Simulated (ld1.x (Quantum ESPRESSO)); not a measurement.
Ra (Z = 88): excitation energies, all-electron against TM

Ra, norm-conserving Troullier–Martins (Kleinman–Bylander form), made with ld1.x (Quantum ESPRESSO) 7.5 (PBE, scalar-relativistic). Core [Xe] 4f14 5d10 6s2, reference 6p6 6d0 7s1.5 7p0.5. Waves: 6p (bound): rc 3.25 bohr; 6d (bound, empty): rc 3.80 bohr; 7s (bound): rc 3.10 bohr. Local part: the s channel. Core correction: none.

Occupied shells without a wave of their own: 7p. They enter only through the test configuration that unscreens the potential.

Energies are relative to the spin-unpolarised reference configuration 6p6 6d0 7s1.5 7p0.5; without spin polarisation the order of configurations can differ from experiment.

| valence configuration | charge | ΔE all-electron (eV) | error AE − PS (meV) |
| --- | --- | --- | --- |
| 6p6 6d0 7s2 7p0 | 0 | -1.153 | +56 |
| 6p6 6d0 7s1 7p0 | +1 | 4.292 | +118 |
| 6p6 6d0 7s0 7p0 | +2 | 14.440 | +200 |
| 6p6 6d1 7s1 7p0 | 0 | 0.827 | +42 |
| 6p6 6d0 7s1.5 7p0 | +0.5 | 1.016 | +82 |
| 6p5 6d0 7s2 7p0 | +1 | 19.644 | +269 |

Task: What are ΔE and the potential's error for 6p6 6d1 7s0 7p0?

Result: ΔE = 5.927 eV all-electron; the error (AE − PS) is +91 meV.

Levels in the configuration 6p6 6d0 7s1 7p0:

```tsv
level	all-electron (eV)	pseudo (eV)
6p	-22.196	-22.040
7s	-7.707	-7.625
```

The 7p level has no wave, so the channel is fitted at the deeper level alone: the likely source of the large errors.

Timing: the calculation behind this took 1.8 s (wall time) on one thread (processor not recorded).
